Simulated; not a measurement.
## Molecular dynamics of C₂H₈AlFOSSi

The input (input.yaml):

```yaml
crystal:
  periodic: [false, false, false]
  atoms:
    - { symbol: C, position_ang: [-2.637389, 1.87635, 0.127188] }
    - { symbol: S, position_ang: [-1.476158, 1.561896, 1.489957] }
    - { symbol: C, position_ang: [-0.189447, 0.72497, 0.499] }
    - { symbol: F, position_ang: [-0.532533, -0.799446, 0.35032] }
    - { symbol: O, position_ang: [1.052501, 0.6364, 1.057614] }
    - { symbol: Al, position_ang: [1.205656, -1.140701, 0.841564] }
    - { symbol: Si, position_ang: [2.36234, -1.84369, -1.010617] }
    - { symbol: H, position_ang: [-3.060051, 0.947124, -0.278219] }
    - { symbol: H, position_ang: [-3.461194, 2.484138, 0.518405] }
    - { symbol: H, position_ang: [-2.159482, 2.430108, -0.692181] }
    - { symbol: H, position_ang: [-0.275492, 1.056974, -0.578196] }
    - { symbol: H, position_ang: [1.192244, -1.906769, 2.126012] }
    - { symbol: H, position_ang: [3.789731, -1.920777, -0.798176] }
    - { symbol: H, position_ang: [1.973078, -3.163605, -1.454936] }
    - { symbol: H, position_ang: [2.194595, -0.993773, -2.168436] }
basis:
  gaussian: { orbitals: STO-3G }
hamiltonian:
  xc: r2scanh
md:
  timestep: 0.25
  n_steps: 74
  ensemble: nvt_langevin
  temperature: 300.0
  initial_velocities: maxwell_boltzmann
  seed: 906817
  friction: 0.001
```

Run as:

```bash
$ dft run input.yaml --threads 1 --pin off --max-ram 2048MiB --backend cpu --events-out ev --progress --plain --runs-dir out
```

It starts from a relaxed structure.

Output, in part (step lines, the closing report, with atoms numbered from 0):

```
md step     0: t =     0.00 fs  T =   280.0 K  F+E_penalty+E_count = -31892.31962710 eV  E_kin = 0.542892 eV  (24 SCF iters)
md step     1: t =     0.25 fs  T =   277.4 K  F+E_penalty+E_count = -31892.31597671 eV  E_kin = 0.537908 eV  (22 SCF iters)
md step     2: t =     0.50 fs  T =   272.1 K  F+E_penalty+E_count = -31892.30540107 eV  E_kin = 0.527561 eV  (22 SCF iters)
md step     3: t =     0.75 fs  T =   263.9 K  F+E_penalty+E_count = -31892.28875276 eV  E_kin = 0.511732 eV  (21 SCF iters)
md step     4: t =     1.00 fs  T =   251.8 K  F+E_penalty+E_count = -31892.26745254 eV  E_kin = 0.488234 eV  (22 SCF iters)
md step     5: t =     1.25 fs  T =   238.5 K  F+E_penalty+E_count = -31892.24307464 eV  E_kin = 0.462345 eV  (22 SCF iters)
md step     6: t =     1.50 fs  T =   225.8 K  F+E_penalty+E_count = -31892.21728483 eV  E_kin = 0.437895 eV  (21 SCF iters)
md step     7: t =     1.75 fs  T =   209.8 K  F+E_penalty+E_count = -31892.19244921 eV  E_kin = 0.406786 eV  (22 SCF iters)
md step     8: t =     2.00 fs  T =   200.0 K  F+E_penalty+E_count = -31892.17033589 eV  E_kin = 0.387800 eV  (21 SCF iters)
md step     9: t =     2.25 fs  T =   191.9 K  F+E_penalty+E_count = -31892.15166766 eV  E_kin = 0.372048 eV  (21 SCF iters)
md step    10: t =     2.50 fs  T =   187.3 K  F+E_penalty+E_count = -31892.13692370 eV  E_kin = 0.363211 eV  (20 SCF iters)
md step    11: t =     2.75 fs  T =   182.8 K  F+E_penalty+E_count = -31892.12601110 eV  E_kin = 0.354358 eV  (20 SCF iters)
md step    12: t =     3.00 fs  T =   177.6 K  F+E_penalty+E_count = -31892.11871169 eV  E_kin = 0.344259 eV  (22 SCF iters)
md step    13: t =     3.25 fs  T =   175.6 K  F+E_penalty+E_count = -31892.11408468 eV  E_kin = 0.340411 eV  (22 SCF iters)
md step    14: t =     3.50 fs  T =   174.8 K  F+E_penalty+E_count = -31892.11083009 eV  E_kin = 0.338926 eV  (22 SCF iters)
md step    15: t =     3.75 fs  T =   171.8 K  F+E_penalty+E_count = -31892.10759362 eV  E_kin = 0.333115 eV  (22 SCF iters)
md step    16: t =     4.00 fs  T =   171.3 K  F+E_penalty+E_count = -31892.10305080 eV  E_kin = 0.332227 eV  (22 SCF iters)
md step    17: t =     4.25 fs  T =   166.0 K  F+E_penalty+E_count = -31892.09623527 eV  E_kin = 0.321853 eV  (22 SCF iters)
md step    18: t =     4.50 fs  T =   159.4 K  F+E_penalty+E_count = -31892.08671450 eV  E_kin = 0.308974 eV  (21 SCF iters)
md step    19: t =     4.75 fs  T =   154.5 K  F+E_penalty+E_count = -31892.07445871 eV  E_kin = 0.299520 eV  (21 SCF iters)
md step    20: t =     5.00 fs  T =   145.9 K  F+E_penalty+E_count = -31892.05970776 eV  E_kin = 0.282881 eV  (21 SCF iters)
md step    21: t =     5.25 fs  T =   135.7 K  F+E_penalty+E_count = -31892.04314865 eV  E_kin = 0.263159 eV  (21 SCF iters)
md step    22: t =     5.50 fs  T =   126.6 K  F+E_penalty+E_count = -31892.02557439 eV  E_kin = 0.245394 eV  (25 SCF iters)
md step    23: t =     5.75 fs  T =   115.5 K  F+E_penalty+E_count = -31892.00778720 eV  E_kin = 0.223940 eV  (21 SCF iters)
md step    24: t =     6.00 fs  T =   106.1 K  F+E_penalty+E_count = -31891.99080485 eV  E_kin = 0.205776 eV  (21 SCF iters)
md step    25: t =     6.25 fs  T =    97.8 K  F+E_penalty+E_count = -31891.97586420 eV  E_kin = 0.189598 eV  (21 SCF iters)
md step    26: t =     6.50 fs  T =    91.9 K  F+E_penalty+E_count = -31891.96361261 eV  E_kin = 0.178187 eV  (21 SCF iters)
md step    27: t =     6.75 fs  T =    84.4 K  F+E_penalty+E_count = -31891.95457097 eV  E_kin = 0.163700 eV  (21 SCF iters)
md step    28: t =     7.00 fs  T =    82.6 K  F+E_penalty+E_count = -31891.94945876 eV  E_kin = 0.160115 eV  (21 SCF iters)
md step    29: t =     7.25 fs  T =    83.5 K  F+E_penalty+E_count = -31891.94835038 eV  E_kin = 0.161908 eV  (21 SCF iters)
md step    30: t =     7.50 fs  T =    83.6 K  F+E_penalty+E_count = -31891.95142981 eV  E_kin = 0.162188 eV  (21 SCF iters)
md step    31: t =     7.75 fs  T =    87.5 K  F+E_penalty+E_count = -31891.95846179 eV  E_kin = 0.169649 eV  (21 SCF iters)
md step    32: t =     8.00 fs  T =    91.7 K  F+E_penalty+E_count = -31891.96860389 eV  E_kin = 0.177881 eV  (20 SCF iters)
md step    33: t =     8.25 fs  T =    98.3 K  F+E_penalty+E_count = -31891.98115541 eV  E_kin = 0.190591 eV  (21 SCF iters)
md step    34: t =     8.50 fs  T =   105.6 K  F+E_penalty+E_count = -31891.99530812 eV  E_kin = 0.204699 eV  (20 SCF iters)
md step    35: t =     8.75 fs  T =   109.8 K  F+E_penalty+E_count = -31892.00965341 eV  E_kin = 0.212927 eV  (20 SCF iters)
md step    36: t =     9.00 fs  T =   116.2 K  F+E_penalty+E_count = -31892.02321597 eV  E_kin = 0.225375 eV  (21 SCF iters)
md step    37: t =     9.25 fs  T =   122.7 K  F+E_penalty+E_count = -31892.03548489 eV  E_kin = 0.237878 eV  (21 SCF iters)
md step    38: t =     9.50 fs  T =   128.1 K  F+E_penalty+E_count = -31892.04572836 eV  E_kin = 0.248377 eV  (20 SCF iters)
md step    39: t =     9.75 fs  T =   133.0 K  F+E_penalty+E_count = -31892.05358345 eV  E_kin = 0.257958 eV  (21 SCF iters)
md step    40: t =    10.00 fs  T =   138.2 K  F+E_penalty+E_count = -31892.05895293 eV  E_kin = 0.267924 eV  (21 SCF iters)
md step    41: t =    10.25 fs  T =   138.0 K  F+E_penalty+E_count = -31892.06160745 eV  E_kin = 0.267573 eV  (21 SCF iters)
md step    42: t =    10.50 fs  T =   137.5 K  F+E_penalty+E_count = -31892.06215910 eV  E_kin = 0.266573 eV  (21 SCF iters)
md step    43: t =    10.75 fs  T =   135.6 K  F+E_penalty+E_count = -31892.06171368 eV  E_kin = 0.262959 eV  (21 SCF iters)
md step    44: t =    11.00 fs  T =   138.2 K  F+E_penalty+E_count = -31892.06103013 eV  E_kin = 0.267925 eV  (21 SCF iters)
md step    45: t =    11.25 fs  T =   135.6 K  F+E_penalty+E_count = -31892.06099939 eV  E_kin = 0.262999 eV  (21 SCF iters)
md step    46: t =    11.50 fs  T =   135.6 K  F+E_penalty+E_count = -31892.06275965 eV  E_kin = 0.263001 eV  (20 SCF iters)
md step    47: t =    11.75 fs  T =   139.3 K  F+E_penalty+E_count = -31892.06736001 eV  E_kin = 0.270176 eV  (25 SCF iters)
md step    48: t =    12.00 fs  T =   143.5 K  F+E_penalty+E_count = -31892.07521852 eV  E_kin = 0.278206 eV  (21 SCF iters)
md step    49: t =    12.25 fs  T =   146.0 K  F+E_penalty+E_count = -31892.08618465 eV  E_kin = 0.283005 eV  (21 SCF iters)
md step    50: t =    12.50 fs  T =   151.8 K  F+E_penalty+E_count = -31892.10000791 eV  E_kin = 0.294253 eV  (21 SCF iters)
md step    51: t =    12.75 fs  T =   159.7 K  F+E_penalty+E_count = -31892.11580728 eV  E_kin = 0.309653 eV  (21 SCF iters)
md step    52: t =    13.00 fs  T =   168.0 K  F+E_penalty+E_count = -31892.13242998 eV  E_kin = 0.325821 eV  (21 SCF iters)
md step    53: t =    13.25 fs  T =   174.8 K  F+E_penalty+E_count = -31892.14886769 eV  E_kin = 0.338832 eV  (20 SCF iters)
md step    54: t =    13.50 fs  T =   184.2 K  F+E_penalty+E_count = -31892.16365293 eV  E_kin = 0.357113 eV  (21 SCF iters)
md step    55: t =    13.75 fs  T =   190.7 K  F+E_penalty+E_count = -31892.17541405 eV  E_kin = 0.369720 eV  (22 SCF iters)
md step    56: t =    14.00 fs  T =   193.2 K  F+E_penalty+E_count = -31892.18335672 eV  E_kin = 0.374585 eV  (22 SCF iters)
md step    57: t =    14.25 fs  T =   192.6 K  F+E_penalty+E_count = -31892.18703499 eV  E_kin = 0.373503 eV  (22 SCF iters)
md step    58: t =    14.50 fs  T =   191.0 K  F+E_penalty+E_count = -31892.18638334 eV  E_kin = 0.370413 eV  (22 SCF iters)
md step    59: t =    14.75 fs  T =   190.2 K  F+E_penalty+E_count = -31892.18177642 eV  E_kin = 0.368819 eV  (22 SCF iters)
md step    60: t =    15.00 fs  T =   185.3 K  F+E_penalty+E_count = -31892.17370056 eV  E_kin = 0.359289 eV  (22 SCF iters)
md step    61: t =    15.25 fs  T =   177.5 K  F+E_penalty+E_count = -31892.16282797 eV  E_kin = 0.344103 eV  (21 SCF iters)
md step    62: t =    15.50 fs  T =   172.2 K  F+E_penalty+E_count = -31892.14993057 eV  E_kin = 0.333934 eV  (22 SCF iters)
md step    63: t =    15.75 fs  T =   165.1 K  F+E_penalty+E_count = -31892.13582199 eV  E_kin = 0.320168 eV  (22 SCF iters)
md step    64: t =    16.00 fs  T =   157.7 K  F+E_penalty+E_count = -31892.12180180 eV  E_kin = 0.305791 eV  (22 SCF iters)
md step    65: t =    16.25 fs  T =   150.7 K  F+E_penalty+E_count = -31892.10899570 eV  E_kin = 0.292254 eV  (22 SCF iters)
md step    66: t =    16.50 fs  T =   146.0 K  F+E_penalty+E_count = -31892.09804426 eV  E_kin = 0.283050 eV  (22 SCF iters)
md step    67: t =    16.75 fs  T =   140.9 K  F+E_penalty+E_count = -31892.08986332 eV  E_kin = 0.273216 eV  (22 SCF iters)
md step    68: t =    17.00 fs  T =   135.9 K  F+E_penalty+E_count = -31892.08521685 eV  E_kin = 0.263559 eV  (22 SCF iters)
md step    69: t =    17.25 fs  T =   136.1 K  F+E_penalty+E_count = -31892.08395116 eV  E_kin = 0.263801 eV  (22 SCF iters)
md step    70: t =    17.50 fs  T =   137.6 K  F+E_penalty+E_count = -31892.08600949 eV  E_kin = 0.266751 eV  (22 SCF iters)
md step    71: t =    17.75 fs  T =   139.0 K  F+E_penalty+E_count = -31892.09116318 eV  E_kin = 0.269491 eV  (25 SCF iters)
md step    72: t =    18.00 fs  T =   144.5 K  F+E_penalty+E_count = -31892.09861408 eV  E_kin = 0.280222 eV  (22 SCF iters)
md step    73: t =    18.25 fs  T =   149.2 K  F+E_penalty+E_count = -31892.10751790 eV  E_kin = 0.289212 eV  (22 SCF iters)
md step    74: t =    18.50 fs  T =   156.3 K  F+E_penalty+E_count = -31892.11682237 eV  E_kin = 0.302973 eV  (25 SCF iters)
Total energy: -31892.11683011 eV, -1172.0136762532 hartree
Atom 0 at    -2.587968     1.879240     0.073629 Å, force    -0.967379     0.726388     0.343162 eV/Å
Atom 1 at    -1.478632     1.547304     1.499949 Å, force    -0.133098    -0.019976    -0.754646 eV/Å
Atom 2 at    -0.176790     0.739656     0.516447 Å, force     0.010907    -0.326463    -0.115324 eV/Å
Atom 3 at    -0.552343    -0.795919     0.305676 Å, force     0.111967     0.510788    -0.057634 eV/Å
Atom 4 at     1.058650     0.597858     1.108890 Å, force    -0.647589     0.373403    -0.560063 eV/Å
Atom 5 at     1.153148    -1.164920     0.834173 Å, force     0.039037    -1.035027     0.890738 eV/Å
Atom 6 at     2.391361    -1.821810    -0.981508 Å, force    -0.448685     0.182489    -0.439119 eV/Å
Atom 7 at    -3.195488     0.988212    -0.239745 Å, force     0.686248     0.655744     0.200269 eV/Å
Atom 8 at    -3.302118     2.649149     0.467379 Å, force     0.382197    -0.646173    -0.543327 eV/Å
Atom 9 at    -2.080145     2.333712    -0.817452 Å, force    -0.171575    -0.552593     0.773085 eV/Å
Atom 10 at    -0.302015     1.114727    -0.562944 Å, force     0.563006    -0.298667     0.585189 eV/Å
Atom 11 at     1.010625    -1.980883     2.124655 Å, force     0.175857     0.409030    -0.649643 eV/Å
Atom 12 at     3.815912    -1.951467    -0.776264 Å, force    -0.008673     0.143687    -0.074565 eV/Å
Atom 13 at     1.985624    -3.029397    -1.664108 Å, force    -0.024073    -0.197185     0.318293 eV/Å
Atom 14 at     2.144675    -0.851564    -2.033230 Å, force     0.431853     0.074557     0.083585 eV/Å
Dipole moment:    -0.535884     0.273187    -0.132358 e Å
```

The run went to its last step. The mean temperature of the second half is 49 % below the set value. A run of 0.018 ps of so small a system gives no equilibrium averages. Limits of this set-up: minimal basis.

The same pairs are bonded in the first frame and the last. Pairs count as bonded within 1.25 times the sum of covalent radii (0.12 Å more for H–H).

Last frame:

```xyz
15
Properties=species:S:1:pos:R:3
C -2.588 1.879 0.074
S -1.479 1.547 1.500
C -0.177 0.740 0.516
F -0.552 -0.796 0.306
O 1.059 0.598 1.109
Al 1.153 -1.165 0.834
Si 2.391 -1.822 -0.982
H -3.196 0.988 -0.240
H -3.302 2.649 0.467
H -2.080 2.334 -0.818
H -0.302 1.115 -0.563
H 1.011 -1.981 2.125
H 3.816 -1.952 -0.776
H 1.986 -3.029 -1.664
H 2.145 -0.852 -2.033
```

Run time: 8.4 min on 1 thread of Arm Neoverse V2 (shared host), peak memory 0.18 GiB.
